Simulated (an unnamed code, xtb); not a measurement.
One start, two levels: C2H8Cl2Si2 (intended: SMILES C[SiH2][Si@H](Cl)CCl), all coordinates scaled by 1.40.

```xyz
14

C     -0.3325    -2.5180     2.3575
Si     1.0078    -0.8315     0.8798
Si    -0.9900     0.8275    -0.8617
Cl    -2.5356    -1.0004    -2.5521
C      0.3295     2.5017    -2.3756
Cl     1.5119     4.1688    -0.9536
H     -1.3060    -1.7359     3.2807
H     -1.1434    -3.4757     1.4424
H      0.6557    -3.3432     3.2258
H      2.0829     0.4415     2.0879
H      2.2913    -1.8650    -0.3533
H     -2.2713     1.8696     0.3668
H     -0.6644     3.2396    -3.3134
H      1.3643     1.7209    -3.2312
```
Charge 0, spin multiplicity 1.

With GFN2-xTB (xtb) the first stationary point (very flat minimum (lowest mode 9 cm⁻¹; its symmetry is not resolved)) lies 453.1 kcal/mol below the start; the intended bonds are there; point group C1.

Task: What does PBE0/def2-TZVP, restricted in the unnamed code give from the same start?

Result: The same connectivity: the first stationary point (minimum) lies 516.7 kcal/mol below the start; the intended bonds are there; point group C1.
Distances (Å): C1–Si2 1.874, C1–H7 1.092, C1–H8 1.092, C1–H9 1.092, Si2–Si3 2.347, Si2–H10 1.488, Si2–H11 1.490, Si3–Cl4 2.078, Si3–C5 1.883, Si3–H12 1.485, C5–Cl6 1.788, C5–H13 1.090, C5–H14 1.090; angles (°): Si2–C1–H7 110.9, Si2–C1–H8 110.7, Si2–C1–H9 110.4, H7–C1–H8 108.2, H7–C1–H9 108.1, H8–C1–H9 108.4, C1–Si2–Si3 110.5, C1–Si2–H10 110.9, C1–Si2–H11 110.8, Si3–Si2–H10 109.3, Si3–Si2–H11 107.1, H10–Si2–H11 108.2, Si2–Si3–Cl4 108.3, Si2–Si3–C5 112.9 (the first ones only).  Bonds are judged by distance (1.2 times the sum of covalent radii, 1.32 for bridging hydrogen, 1.5 where pieces are held stiffly; atoms across a flat four-ring of two O, N, S or halogen bridges, and doubly bridged s-block atoms, are not joined).
